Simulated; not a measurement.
Start from `CC[CH2][SbH2]` and change one element to get `CCCN`.

PBE0-D4/def2-TZVP geometries, multiplicity 1. Each molecule was computed in one conformer, which needn't be the lowest.

Elements past krypton have def2 core potentials.

```json
{"property": "LUMO energy (PBE0/def2-TZVPP) / eV", "`CC[CH2][SbH2]`": "-0.17"}
{"property": "size of the dipole moment (B3LYP/def2-TZVPP) / D", "`CC[CH2][SbH2]`": "0.86"}
{"property": "LUMO energy (ωB97M-V/def2-TZVPP) / eV", "`CC[CH2][SbH2]`": "1.39"}
{"property": "LUMO energy (PBE/def2-TZVPP) / eV", "`CC[CH2][SbH2]`": "-0.92"}
{"property": "HOMO energy (B3LYP/def2-TZVPP) / eV", "`CC[CH2][SbH2]`": "-6.72"}
{"property": "size of the dipole moment (PBE/def2-TZVPP) / D", "`CC[CH2][SbH2]`": "0.91"}
```

Task: What does the change do to each property? (Estimate.)

Result: Computed: 
```tsv
property	`CCCN`	shift
LUMO energy (PBE0/def2-TZVPP) / eV	1.12	1.29
size of the dipole moment (B3LYP/def2-TZVPP) / D	1.34	0.48
LUMO energy (ωB97M-V/def2-TZVPP) / eV	2.52	1.13
LUMO energy (PBE/def2-TZVPP) / eV	0.31	1.23
HOMO energy (B3LYP/def2-TZVPP) / eV	-6.53	0.19
size of the dipole moment (PBE/def2-TZVPP) / D	1.29	0.38
```

With PBE0 the HOMO rises by 0.12 eV and the LUMO rises by 1.29 eV, so the gap widens by about 1.17 eV. PBE moves the HOMO by 0.60 eV and ωB97M-V by -0.20 eV. Dipoles are sizes alone; their direction can turn.

B3LYP here is the variant with VWN-RPA as its local correlation; programs differ in this.

Spin–orbit coupling is left out; it splits and shifts lone-pair levels of the heavy atoms by tenths of an eV.

Positive LUMOs are unbound, so they and the gaps depend on the basis.

Wall times of runs on species here (13 atoms): PBE0-D4/def2-TZVPP single point (2 runs), 1.9 to 4 s each; B97M-V/def2-TZVPP single point, 7 s; wB97M-V/def2-TZVPP single point (2 runs), 7.5 to 15 s each; PBE0-D4/def2-TZVP relaxation (2 runs), 13 to 28 s each; PBE0-D4/def2-TZVP vibrational analysis, 1.7 min. They ran on 4 threads of Arm Neoverse V2 or Intel Xeon Platinum 8259CL. The hosts were shared, and the program was a development build.
